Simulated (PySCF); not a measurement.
A PySCF script (with the pyscf-properties extension) for the NMR shieldings of SMILES CO[SiH]1O[C@@H](C)[C@H](C)O1, C₅H₁₂O₃Si, on a GFN2-xTB geometry:

```python
import basis_set_exchange as bse
import numpy as np
from pyscf import gto, dft
from pyscf.prop import nmr

atoms = """
C     3.638291    0.239194   -0.118096
O     2.312598    0.313501   -0.538267
Si    1.050562   -0.445931    0.103839
O     0.038778    0.461641    1.011733
C    -1.228682    0.566533    0.416151
C    -1.424011    1.975163   -0.129621
C    -1.297546   -0.501493   -0.706432
C    -1.960230   -1.781847   -0.215727
O     0.017039   -0.762120   -1.111771
H     3.906857   -0.785423    0.143828
H     3.797672    0.876012    0.754838
H     4.270895    0.581163   -0.937202
H     1.415572   -1.622673    0.882542
H    -1.978271    0.351218    1.186979
H    -2.427085    2.090994   -0.532578
H    -1.271378    2.700670    0.665334
H    -0.691714    2.156219   -0.913034
H    -1.836004   -0.110796   -1.577045
H    -1.841148   -2.562211   -0.962819
H    -3.019290   -1.617496   -0.035163
H    -1.481824   -2.105377    0.705322
"""
names = dict.fromkeys(["C", "O", "Si", "H"], "pcSseg-1")
basis = {el: gto.basis.parse(bse.get_basis(n, elements=[el], fmt="nwchem")) for el, n in names.items()}
mol = gto.M(atom=atoms, basis=basis, charge=0, verbose=0)
mf = dft.RKS(mol, xc="PBE0")
mf.grids.level = 2
mf.grids.alignment = dft.numint.BLKSIZE   # the property module wants whole blocks of grid points
mf.conv_tol = 1e-9
mf.kernel()

calc = nmr.RKS(mf)   # GIAO
C = mf.mo_coeff
Co = C[:, mf.mo_occ > 0]
resp = mf.gen_response(singlet=True, hermi=2)
def vind(x):   # induced exchange potential for any number of trial vectors
    d = np.einsum("pi,xij,qj->xpq", C, 2 * x.reshape(-1, C.shape[1], Co.shape[1]), Co, optimize=True)
    return np.einsum("xpq,pi,qj->xij", resp(d - d.transpose(0, 2, 1)), C, Co, optimize=True).ravel()
mo1, _ = nmr.rhf.solve_mo1(calc, with_cphf=vind)
sigma = calc.kernel(mo1)
for i, s in enumerate(sigma):   # ppm
    w = np.linalg.eigvalsh((s + s.T) / 2)
    print("%2d %-2s iso %8.1f  s11 %8.1f  s22 %8.1f  s33 %8.1f" % (i, mol.atom_pure_symbol(i), w.mean(), *w))
```

Task: Give the expected output.

Result: 
```
 0 C  iso    135.6  s11    108.1  s22    113.3  s33    185.3
 1 O  iso    296.2  s11    205.0  s22    320.2  s33    363.5
 2 Si iso    379.5  s11    349.5  s22    378.8  s33    410.0
 3 O  iso    260.3  s11    210.8  s22    248.8  s33    321.3
 4 C  iso    108.8  s11     88.9  s22    100.7  s33    136.8
 5 C  iso    160.8  s11    140.0  s22    157.2  s33    185.0
 6 C  iso    109.6  s11     88.4  s22    101.9  s33    138.6
 7 C  iso    161.2  s11    138.2  s22    160.4  s33    185.0
 8 O  iso    261.7  s11    219.4  s22    261.8  s33    304.0
 9 H  iso     27.9  s11     23.4  s22     25.7  s33     34.4
10 H  iso     27.8  s11     22.8  s22     25.8  s33     34.9
11 H  iso     27.7  s11     23.3  s22     25.3  s33     34.6
12 H  iso     27.1  s11     23.0  s22     25.1  s33     33.0
13 H  iso     27.9  s11     24.9  s22     26.6  s33     32.1
14 H  iso     30.8  s11     26.4  s22     28.3  s33     37.8
15 H  iso     30.2  s11     26.1  s22     27.9  s33     36.6
16 H  iso     30.4  s11     26.4  s22     30.2  s33     34.5
17 H  iso     27.9  s11     24.9  s22     26.6  s33     32.2
18 H  iso     30.3  s11     26.1  s22     28.1  s33     36.7
19 H  iso     30.8  s11     26.6  s22     28.2  s33     37.8
20 H  iso     30.6  s11     26.5  s22     30.3  s33     34.9
```

These numbers come from an equivalent density-fitted implementation of the same equations, which agrees with the script to about 0.01 ppm for H and up to a few tenths of a ppm for heavy atoms, so last digits may differ.

Task: Turn these shieldings into chemical shifts. Referencing at the same level of theory: ¹³C (186.93 ppm), ²⁹Si (349.16 ppm), ¹H (31.72 ppm) vs TMS; H2O for ¹⁷O (336.08 ppm).

Result: Averaging equivalent atoms: C 4: 78.1; C 6: 77.3; C 0: 51.4; C 5: 26.2; C 7: 25.7; O 3: 75.8; O 8: 74.3; O 1: 39.8; Si 2: -30.3; H 12: 4.65; H 9/10/11: 3.91; H 13: 3.83; H 17: 3.82; H 14/15/16: 1.26; H 18/19/20: 1.15 ppm. Experimental scales use liquid or dissolved standards, which lie at an offset from isolated H2O (liquid H2O: subtract about 36 ppm).

Size and cost of the density-fitted run: 220 basis functions, 40 s wall time on 1 thread of an Arm Neoverse V1, shared host; peak memory 0.99 GiB.
